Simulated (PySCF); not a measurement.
## Pr(OCH3)3(NH3) at several levels of theory

Computed with PySCF 2.14.0 (density fitting, no spin-orbit coupling) at the geometry relaxed with PBE0:

```xyz
20
Pr(OCH3)3(NH3) (singlet in the valence; each metal's 4f electrons, 2 of them, lie in its core potential, out of spins and levels)
Pr    0.1237   -0.1237    0.1252
O     1.1883    1.4356    1.1867
C     1.9278    2.3290    1.9271
H     2.5496    2.9938    1.2912
H     1.2914    2.9926    2.5494
H     2.6266    1.8228    2.6254
O    -1.4356   -1.1883    1.1867
C    -2.3290   -1.9278    1.9271
H    -2.9938   -2.5496    1.2912
H    -1.8228   -2.6266    2.6254
H    -2.9926   -1.2914    2.5494
O     1.1815   -1.1815   -1.4415
C     1.9262   -1.9262   -2.3270
H     1.6851   -1.6851   -3.3837
H     3.0175   -1.7591   -2.2103
H     1.7591   -3.0175   -2.2103
N    -1.4152    1.4152   -1.4162
H    -2.0254    2.0254   -0.8709
H    -0.8653    2.0225   -2.0252
H    -2.0225    0.8653   -2.0252
```

```
    level                                                                      basis    state  HOMO (eV)  gap (eV)  charge on Pr1 (e)  population of f-type functions on Pr1 (polarisation alone where 4f lies in the core)  dipole about the centre of mass (D)  largest force component (eV/Å)
     PBE0  Pr lcecp-1-SVP with ECP48, O def2-SVP, C def2-SVP, H def2-SVP, N def2-SVP  singlet      -6.40      5.92               1.17                                                                                  0.10                                 4.99                            0.02
CAM-B3LYP                                                                   the same  singlet      -7.79      7.93               1.13                                                                                  0.11                                 5.00                            0.14
   r2SCAN                                                                   the same  singlet      -5.19      4.62               1.12                                                                                  0.10                                 4.94                            0.13
```

In the lcecp rows the 4f levels are missing from HOMO and gap, and the state counts the valence alone.

Charges are Mulliken's, which hang on the basis. The relaxation used the grid (50, 194), these runs (75, 302) or, all-electron (x2c bases, spin-free X2C Hamiltonian), (99, 590).

Task: What does PBE0 with Pr lcecp-1-TZVP with ECP48, O def2-TZVP, C def2-TZVP, H def2-TZVP, N def2-TZVP give here?

Result: state singlet, HOMO (eV) -6.57, gap (eV) 5.88, charge on Pr1 (e) 1.56, population of f-type functions on Pr1 (polarisation alone where 4f lies in the core) 0.13, dipole about the centre of mass (D) 4.99, largest force component (eV/Å) 0.34. Time: 43 s on 4 threads of Intel(R) Xeon(R) 6975P-C (Granite Rapids) (shared host), from free ions and atoms.

In the first row's basis the gap widens with exact exchange: 4.6 eV for r2SCAN (none); 5.9 eV for PBE0 (a fixed share); 7.9 eV for CAM-B3LYP (rising or full at long range).

A frequency check found unstable modes (3, the lowest at -60 cm⁻¹), so the relaxed geometry is probably a saddle point. An lcecp potential fixes the number of 4f electrons, so in runs with it no electron can move into or out of that shell.
